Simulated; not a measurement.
`O=C=[N][InH][Cl]` + NH₃ → `[NH2][InH][Cl]` + `N=C=O`  (ligand exchange at the In–N bond)

Gas-phase electronic energies from the program, PBE0-D4/def2-TZVP geometries. CCSD(T)/CBS is the MP2 limit (def2-TZVPP, def2-QZVPP) plus CCSD(T) − MP2 in def2-TZVPP, frozen cores. This one scheme is used for every species. DFT in def2-TZVPP. B3LYP here is the variant with VWN-RPA as its local correlation; programs differ in this. def2 core potentials past Kr. For In outer-core shells are correlated without core-valence functions, which leaves a few kJ/mol of doubt a bond. Each species was taken in one conformer, which may not be the lowest.

`O=C=[N][InH][Cl]`:

```xyz
6

O    -2.140    1.398   -1.227
C    -1.172    0.765   -1.073
N    -0.166    0.107   -0.992
In    0.978   -0.640    0.494
Cl    0.127   -0.080    2.573
H     2.373   -1.551    0.224
```

NH₃:

Cartesian coordinates in Å:
```
N -0.240 0.121 -0.085
H 0.574 0.644 -0.386
H -0.192 0.052 0.924
H -0.142 -0.817 -0.452
```

`[NH2][InH][Cl]`:

Cartesian coordinates in Å:
```
N 0.613 0.619 0.764
In -0.203 -0.409 -0.739
Cl -1.819 -1.868 0.114
H 1.117 1.476 0.604
H 0.129 0.644 1.648
H 0.163 -0.462 -2.391
```

`N=C=O`:

```xyz
4

N     0.331    0.685   -0.085
C    -0.418   -0.252    0.060
O    -1.242   -1.057    0.202
H     1.329    0.624   -0.177
```

```tsv
level	ΔE (kJ/mol)	difference from CCSD(T)/CBS
LDA (SPW92)	33.6	-18.9
PBE-D4	43.2	-9.3
revPBE-D4	46.0	-6.5
BLYP-D4	45.2	-7.3
r2SCAN-D4	47.8	-4.7
B97M-V	53.1	0.6
PBE0-D4	49.6	-2.9
B3LYP-D4	49.6	-2.9
r2SCANh-D4	49.6	-2.9
r2SCAN0-D4	52.1	-0.4
BHLYP-D4	57.2	4.7
CAM-B3LYP-D4	48.9	-3.6
ωB97X-V	50.6	-1.9
ωB97M-V	49.8	-2.7
B2PLYP	50.4	-2.1
PBE-QIDH	53.8	1.3
PBE	41.8	-10.7
revPBE	44.1	-8.4
BLYP	42.7	-9.8
r2SCAN	47.3	-5.2
PBE0	48.2	-4.3
B3LYP	47.4	-5.1
r2SCANh	49.0	-3.5
r2SCAN0	51.5	-1.0
CAM-B3LYP	47.3	-5.2
LC-ωPBE	47.4	-5.1
HF/def2-SVP	71.0	18.5
MP2/def2-SVP	58.3	5.8
CCSD/def2-SVP	58.2	5.7
HF/def2-TZVPP	67.7	15.2
MP2/def2-TZVPP	54.5	2.0
SCS-MP2/def2-TZVPP	55.5	3.0
CCSD/def2-TZVPP	55.1	2.6
CCSD(T)/def2-TZVPP	53.9	1.4
HF/def2-QZVPP	67.8	15.3
MP2/def2-QZVPP	53.8	1.3
SCS-MP2/def2-QZVPP	54.7	2.2
HF/CBS(def2)	67.8	15.3
MP2/CBS(def2)	53.1	0.6
CCSD/CBS(def2)	53.7	1.2
CCSD(T)/CBS	52.5	0
```

Largest T1 diagnostic among the species: 0.018.

From PBE to PBE0 (25 % exact exchange), in def2-TZVPP and without D4, ΔE moves by +6.4 kJ/mol. In def2-TZVPP, CCSD(T) changes the Hartree–Fock value by −13.8 kJ/mol (the triples alone add −1.2 kJ/mol) and MP2 changes it by −13.1 kJ/mol.

CCSD(T)/CBS has its own doubt, a few kJ/mol and more with outer-core shells, so smaller differences from it don't rank the levels.

Wall-clock times of runs on species here (4 to 6 atoms): LC-wPBE/def2-TZVPP single point (2 runs), 0.75 to 1.1 s each; PBE0-D4/def2-TZVPP single point (4 runs), 0.46 to 4.5 s each; B3LYP-D4/def2-TZVPP single point (4 runs), 0.83 to 7 s each; r2SCANh-D4/def2-TZVPP single point (4 runs), 1.2 to 7.5 s each; CCSD(T)/def2-TZVPP single point (4 runs), 1.6 to 56 s each; PBE0-D4/def2-TZVP vibrational analysis (4 runs), 7.5 s to 2.1 min each. They ran on 2 to 4 threads of AMD EPYC 7R13 (where recorded). Some hosts were shared with other jobs. The program was a development build.
